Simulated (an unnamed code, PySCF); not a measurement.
ClCu (SMILES [Cl][Cu]), singlet, at a GFN2-xTB geometry (such geometries of metal compounds can be far from the true shape), with bond 1-2 at 1.8 times its length. Base run: CASSCF(2,3)/cc-pVDZ run with PySCF.

Here is a job for PySCF.
```python
from pyscf import gto, scf, mcscf
import numpy

mol = gto.M(
    atom='''
Cu    0.00000000    0.00000000   -2.39825668
Cl    0.00000000    0.00000000    1.29274059
''',
    basis='cc-pvdz',
    verbose=4,
)

mf = scf.RHF(mol)
mf.kernel()
mc = mcscf.CASSCF(mf, 3, 2)
mc.fix_spin_(ss=0.0)
mc.kernel()
occ = numpy.linalg.eigvalsh(mc.fcisolver.make_rdm1(mc.ci, mc.ncas, mc.nelecas))[::-1]
ss = mc.fcisolver.spin_square(mc.ci, mc.ncas, mc.nelecas)[0]
print('natural occupations', occ.round(4), ' <S^2>', round(ss, 4))
```

Programs used: unnamed code, PySCF; a row that names a program was run with it.

The base run was repeated with changes; each row names its change, and settings that it needs were set with it.

| change | ΔE vs base (kcal/mol) | natural occupations | <S^2> of the state |
|---|---|---|---|
| base | 0.000 | 1.88 0.11 0.00 | 0.00 |
| active space = 2 electrons, 4 orbitals | -0.96 | 1.90 0.10 0.00 0.00 | 0.00 |
| solver = newton | -0.70 | 1.90 0.10 0.00 | 0.00 |
| active space = 8 electrons, 8 orbitals | ___ | ___ | 0.00 |
| orbitals = fixed (CASCI) | ___ | ___ | 0.00 |
| conv_tol = 1e-5 | 0.008 | 1.89 0.11 0.00 | 0.00 |
| code = unnamed | -0.70 | - | - |
| active space = 4 electrons, 3 orbitals | 0.89 | 2.00 1.87 0.13 | 0.00 |
| correction = SC-NEVPT2 | ___ | 1.88 0.11 0.00 | 0.00 |
| state_average = 2 states | 1.21 | - | - |
| fix_spin_ = off | 0.000 | 1.88 0.11 0.00 | 0.00 |

Question: Fill in the missing entries.

Answer: 
- active space = 8 electrons, 8 orbitals, ΔE vs base (kcal/mol): -29.51
- active space = 8 electrons, 8 orbitals, natural occupations: 1.99 1.99 1.99 1.86 0.14 0.01 0.01 0.01
- orbitals = fixed (CASCI), ΔE vs base (kcal/mol): 9.70
- orbitals = fixed (CASCI), natural occupations: 2.00 0.00 0.00
- correction = SC-NEVPT2, ΔE vs base (kcal/mol): -498.8

Active orbitals are taken around the Fermi level unless the row says otherwise; CASSCF can end in different local minima, and two programs can end on different orbitals. State-averaged rows give the lowest state.
